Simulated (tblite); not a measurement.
C₃H₁₁GeSi (doublet state).
Numbering: `[CH3:1][CH:2][SiH2:3][CH2:4][GeH3:5]` (hydrogens: H6, H7, H8 on C1; H9 on C2; H10, H11 on Si3; H12, H13 on C4; H14, H15, H16 on Ge5)

Computed with GFN2-xTB (tblite), gas phase: L-BFGS steps from a force-field or distance-geometry start until the largest atomic force falls under 0.01 eV/Å.

Geometry at step 18:
```
atom  x, y, z in Å
C1     -2.7961   -0.1369    0.4435
C2     -1.6204    0.5527   -0.1429
Si3    -0.1153   -0.3609   -0.7141
C4      1.1561   -0.6358    0.6979
Ge5     2.6934    0.5877    0.5686
H6     -3.5939    0.5550    0.7041
H7     -3.1892   -0.8794   -0.2606
H8     -2.4832   -0.6948    1.3314
H9     -1.6756    1.6315   -0.2124
H10     0.5044    0.4098   -1.7967
H11    -0.4931   -1.6899   -1.2272
H12     0.6785   -0.5146    1.6656
H13     1.5098   -1.6602    0.6489
H14     4.0233   -0.1129    0.6294
H15     2.6804    1.3326   -0.7329
H16     2.7132    1.6250    1.6536
```

Q: Give the atomic forces at this geometry.

A: 
| atom | Fx (eV/Å) | Fy (eV/Å) | Fz (eV/Å) |
| --- | --- | --- | --- |
| C1 | 0.133 | -0.013 | -0.106 |
| C2 | -0.017 | 0.027 | 0.007 |
| Si3 | -0.153 | 0.031 | -0.068 |
| C4 | 0.005 | 0.096 | -0.107 |
| Ge5 | 0.060 | 0.038 | -0.027 |
| H6 | 0.023 | -0.049 | 0.056 |
| H7 | 0.034 | 0.065 | 0.096 |
| H8 | -0.152 | 0.020 | 0.000 |
| H9 | 0.015 | -0.108 | 0.000 |
| H10 | 0.028 | 0.010 | -0.052 |
| H11 | 0.008 | 0.002 | 0.041 |
| H12 | -0.026 | 0.012 | 0.087 |
| H13 | 0.086 | -0.099 | 0.010 |
| H14 | -0.069 | -0.008 | 0.035 |
| H15 | 0.052 | 0.012 | 0.044 |
| H16 | -0.026 | -0.034 | -0.014 |

The largest, 0.17 eV/Å, acts on C1 (Si3 within 3 % of it); the rms over all components is 0.062 eV/Å. The forces sum to zero within rounding, as they must for an isolated molecule in no field.

Q: Give the force on C1 in Eh/bohr and in nN.

A: 0.171 eV/Å ÷ 51.422 = 0.00332 Eh/bohr, and 0.171 eV/Å × 1.602 = 0.27 nN.

Q: How far is this geometry from the end of the optimisation?

A: 0.177 eV above it, and 0.958 Å rms away after alignment. The bonds farthest from their final lengths, with half the difference of the two atoms' forces along the bond (positive lengthens):

```json
{"bond": "Si3–C4", "now (Å)": "1.920", "final (Å)": "1.903", "force along bond (eV/Å)": "+0.03"}
{"bond": "C4–Ge5", "now (Å)": "1.969", "final (Å)": "1.958", "force along bond (eV/Å)": "0.00"}
{"bond": "Si3–H10", "now (Å)": "1.466", "final (Å)": "1.477", "force along bond (eV/Å)": "+0.03"}
{"bond": "C1–H7", "now (Å)": "1.096", "final (Å)": "1.087", "force along bond (eV/Å)": "-0.07"}
{"bond": "C1–C2", "now (Å)": "1.484", "final (Å)": "1.476", "force along bond (eV/Å)": "-0.07"}
{"bond": "C1–H6", "now (Å)": "1.088", "final (Å)": "1.095", "force along bond (eV/Å)": "+0.05"}
```

The angle farthest from its final value is C2–Si3–H10, 108.2° against 112.4°.

Of the 3 listed bonds off by 0.010 Å or more, this force points towards the final length in 1.

The cost below is that of the whole relaxation. The run took 1.0 s wall on one thread of an Arm Neoverse V2, no GPU, shared host with 96 logical CPUs at a one-minute load of 64.
